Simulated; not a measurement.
Consider the ligand exchange at the Al–S bond: `B[S][AlH2]` + `O/C=N/[SiH3]` → `[AlH2][O]/C=N\[SiH3]` + `BS`.

Gas-phase electronic energies from the program, PBE0-D4/def2-TZVP geometries. CCSD(T)/CBS is the MP2 limit (def2-TZVPP, def2-QZVPP) plus CCSD(T) − MP2 in def2-TZVPP, frozen cores. This one scheme is used for every species. Double bonds are as drawn, so ΔE can hold a change between cis and trans. DFT in def2-TZVPP. Each species was taken in one conformer, which may not be the lowest.

| level | ΔE (kcal/mol) |
| --- | --- |
| r2SCAN-D4 | -3.4 |
| PBE | -1.8 |
| CCSD(T)/def2-TZVPP | -4.3 |
| HF/def2-QZVPP | -5.1 |

What does CCSD(T)/CBS give? (An estimate is asked.)

Computed: -3.5 kcal/mol. The listed levels differ from it by 0.1, 1.7, -0.8, -1.6 kcal/mol.

Largest T1 diagnostic among the species: 0.015.

CCSD(T)/CBS has its own doubt, a few kJ/mol and more with outer-core shells, so smaller differences from it don't rank the levels.

Wall-clock times of runs on species here: PBE0-D4/def2-TZVP vibrational analysis (3 runs), 8 s to 2.1 min each. They ran on 2 threads of AMD EPYC 7R13 or Arm Neoverse V1. Shared hosts; development build.
